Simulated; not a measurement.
Reactions of C3H6FN, SMILES `CC(=N)CF`.

Calculated with an electronic-structure code (gas phase, PBE0-D4/def2-TZVP geometries, no zero-point term in ΔE). CCSD(T)/CBS adds triple-zeta CCSD(T) − MP2 to the extrapolated MP2 energy (def2 sets, frozen cores). This one scheme is used for every species. For Se outer-core shells are correlated without core-valence functions, which leaves a few kJ/mol of doubt a bond. Scalar relativity is left out up to krypton. Each species was taken in one conformer, which may not be the lowest.

| reaction | MP2/CBS(def2) (eV) |
| --- | --- |
| `CC(=N)CF` + `C[SiH2][SiH2]F` → `CC[SiH2][SiH2]F` + `N=CCF` | 0.40 |
| `CC(=N)CF` + H₂Se → `CC(=N)C[SeH]` + H–F | -0.62 |
| `CC(=N)CF` + `CC(F)C(F)F` → `CC(F)C(F)(F)CF` + `CC=N` | 0.10 |
| `CC(=N)CF` + `OBS` → `CC(=N)SBO` + fluoromethane | 0.08 |
| `CC(=N)CF` + `NBO` → `NBOCF` + `CC=N` | 0.47 |
| `CC(=N)CF` + `N[Si](O)(F)Cl` → `CN[Si](O)(F)Cl` + `N=CCF` | 0.74 |
| `CC(=N)CF` + fluoromethane → `N=C(CF)CF` + CH₄ | -0.07 |

Give the CCSD(T)/CBS values in the same order. (Best estimate.)

Computed: 0.38, -0.47, 0.07, 0.15, 0.42, 0.69, -0.08 eV.

Largest T1 diagnostic: 0.014, for `CC(=N)SBO`.

Wall-clock times of runs on species here: PBE0-D4/def2-TZVP vibrational analysis (13 runs), 1.2 s to 3.2 min each. They ran on 2 to 4 threads of various AMD EPYC and Arm Neoverse processors (where recorded). Some shared hosts; development build.
